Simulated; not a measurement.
Reaction (ligand exchange at the Si–C bond): `CC([SiH3])[SiH2]F` + `BNCC` → `BN([SiH3])CC` + `CC[SiH2]F`

Isolated molecules relaxed with PBE0-D4/def2-TZVP; ΔE leaves out vibrations. CCSD(T)/CBS is the MP2 limit (def2-TZVPP, def2-QZVPP) plus CCSD(T) − MP2 in def2-TZVPP, frozen cores. This one scheme is used for every species. DFT in def2-TZVPP. Each species was taken in one conformer, which may not be the lowest.

`CC([SiH3])[SiH2]F`:

Z-matrix (Å, degrees):
```
C
C 1 1.537
H 1 1.093 2 111.6
H 1 1.094 2 111.2 3 -119.9
H 1 1.093 2 111.5 3 120.4
Si 2 1.881 1 111.1 3 -176.9
Si 2 1.857 1 111.9 3 57.4
H 2 1.099 1 110.0 3 -60.3
H 6 1.488 2 110.1 1 -61.8
H 6 1.488 2 109.5 1 57.2
H 6 1.488 2 111.2 1 177.7
F 7 1.606 2 109.4 1 -56.2
H 7 1.485 2 110.9 1 61.5
H 7 1.484 2 111.6 1 -174.8
```

`BNCC`:

Cartesian coordinates in Å:
```
B 1.014 0.706 1.584
N -0.108 0.424 0.826
C -0.196 0.366 -0.618
C -0.564 -1.015 -1.127
H 0.923 0.700 2.778
H 2.046 0.949 1.024
H -0.978 0.210 1.292
H 0.775 0.670 -1.014
H -0.930 1.099 -0.974
H -1.533 -1.336 -0.731
H -0.633 -1.021 -2.217
H 0.184 -1.751 -0.823
```

`BN([SiH3])CC`:

```xyz
15

B    -0.970    0.996    1.280
N    -0.463    0.431    0.108
Si    0.012    1.397   -1.270
C    -0.319   -1.023   -0.027
C     1.057   -1.511    0.384
H    -1.316    0.273    2.174
H    -1.055    2.186    1.373
H    -0.833    1.031   -2.440
H    -0.149    2.829   -0.937
H     1.425    1.113   -1.642
H    -1.084   -1.501    0.588
H    -0.523   -1.311   -1.065
H     1.134   -2.593    0.256
H     1.841   -1.042   -0.215
H     1.245   -1.274    1.433
```

`CC[SiH2]F`:

Cartesian coordinates in Å:
```
C -1.196 -0.767 0.013
C -0.398 0.499 0.315
Si 1.374 0.427 -0.242
F 2.113 -0.794 0.494
H -0.760 -1.638 0.509
H -2.231 -0.679 0.351
H -1.217 -0.979 -1.060
H -0.855 1.370 -0.172
H -0.411 0.717 1.389
H 1.470 0.174 -1.704
H 2.110 1.669 0.108
```

```csv
level,ΔE (kJ/mol)
ωB97X-V,-33.3
r2SCAN,-30.5
PBE0,-27.1
SCS-MP2/def2-QZVPP,-39.0
```

Question: What does CCSD(T)/CBS give? (An estimate is asked.)

Answer: the program gave: -34.9 kJ/mol. The listed levels differ from it by 1.6, 4.4, 7.8, -4.1 kJ/mol.

Largest T1 diagnostic among the species: 0.012.

In def2-TZVPP, CCSD(T) changes the Hartree–Fock value by +8.9 kJ/mol (the triples alone add +1.2 kJ/mol) and MP2 changes it by +7.4 kJ/mol.

CCSD(T)/CBS has its own doubt, a few kJ/mol and more with outer-core shells, so smaller differences from it don't rank the levels.

Wall-clock times of runs on species here (11 to 15 atoms): PBE0-D4/def2-TZVPP single point (4 runs), 3 to 7 s each on 2 to 4 threads; PBE0-D4/def2-TZVP relaxation (4 runs), 22 to 71 s each on 2 to 4 threads, plus one NVIDIA H100 GPU for one of the runs; CCSD(T)/def2-QZVPP single point, 43 s on one NVIDIA H100 GPU, with 2 threads; CCSD(T)/def2-TZVPP single point (4 runs), 7.5 s to 24 min each on 2 to 4 threads, plus one NVIDIA H100 GPU for one of the runs. They ran on various AMD EPYC and Arm Neoverse processors (where recorded). Some hosts and some GPUs were shared, and the program was a development build.
